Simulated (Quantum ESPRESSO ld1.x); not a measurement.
Values are calculated unless marked as measured or tabulated.
Problem. Fr32+, 55 electrons, occupied as [Kr] 4d10 4f9. Level of theory: non-relativistic Kohn-Sham, LDA (Slater exchange, VWN5 correlation), spin-unpolarised, spherical densities, point nucleus; relativity is left out, which matters for an element this heavy (ld1.x of Quantum ESPRESSO 7.5). Some entries of the table are withheld. Estimate them.

| orbital | occ. | eigenvalue (eV) | <r> (bohr) | r(max) (bohr) |
|---|---|---|---|---|
| 1s | 2 | -90407.043 | (1) | 0.012 |
| 2s | 2 | -16343.359 | (2) | 0.063 |
| 2p | 6 | -15819.054 | 0.06155 | 0.049 |
| 3s | 2 | -4792.710 | (3) | 0.169 |
| 3p | 6 | -4540.263 | 0.1728 | 0.159 |
| 3d | 10 | -4068.351 | (4) | 0.125 |
| 4s | 2 | -1856.589 | 0.3810 | 0.367 |
| 4p | 6 | -1741.871 | (5) | (6) |
| 4d | 10 | -1529.946 | 0.3728 | 0.350 |
| 4f | 9 | -1244.498 | 0.3516 | 0.293 |

Solution. 
(1) 1s <r> (bohr): 0.01740
(2) 2s <r> (bohr): 0.07296
(3) 3s <r> (bohr): 0.1820
(4) 3d <r> (bohr): 0.1501
(5) 4p <r> (bohr): 0.3794
(6) 4p r(max) (bohr): 0.364

Timing: the calculation behind this needed 1.5 s on one thread (processor not recorded).
